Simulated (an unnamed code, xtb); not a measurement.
One start relaxed at several levels (xtb for GFN2-xTB, else the unnamed code in def2-TZVP; the unnamed code runs restricted): ClH6Si3 (charge +1), drawn as [SiH2+][Si@@H]([SiH3])Cl.

```xyz
10

Si    -0.4118     1.6754    -1.1001
Si    -0.3120    -1.1135     1.2353
Cl     1.1248    -1.3820    -1.9792
Si     0.7992    -0.0601    -0.3890
H     -1.7537     1.4520    -1.6580
H      0.1303     3.0387    -1.0034
H     -0.5432    -0.1829     2.3499
H     -1.6029    -1.5853     0.7127
H      0.4794    -2.2605     1.7042
H      2.0900     0.4181     0.1277
```
Charge +1, spin multiplicity 1.

Bonds are judged by distance (1.2 times the sum of covalent radii, 1.32 for bridging hydrogen, 1.5 where pieces are held stiffly; atoms across a flat four-ring of two O, N, S or halogen bridges, and doubly bridged s-block atoms, are not joined).

```json
[
 {"level": "GFN2-xTB", "first stationary point": "minimum", "lowering from it (kcal/mol)": "0.0", "final structure": "same bonds", "point group": "C1", "Cl–Si bonds (Å)": "2.034", "Si–Si bonds (Å)": "2.383 to 2.399", "Si–H bonds (Å)": "1.459 to 1.478", "lowest mode (cm⁻¹)": "34", "rough cost (core-s, shared machine)": "-"},
 {"level": "PBE0-D3(BJ)", "first stationary point": "minimum", "lowering from it (kcal/mol)": "0.0", "final structure": "[SiH3][Si@@H]1[SiH2][Cl+]1", "point group": "C1", "Cl–Si bonds (Å)": "2.209 to 2.268", "Si–Si bonds (Å)": "2.275 to 2.353", "Si–H bonds (Å)": "1.473 to 1.480", "lowest mode (cm⁻¹)": "79", "rough cost (core-s, shared machine)": "400"}
]
```

GFN2-xTB: Another start of this set ends 9.11 kcal/mol lower at this level (bonds 1 Cl–Si, 6 H–Si, 2 Si–Si; Cs).
PBE0-D3(BJ): Another start of this set ends 11.0 kcal/mol lower at this level ([SiH2]1[SiH2][Cl+][SiH2]1; C2v).
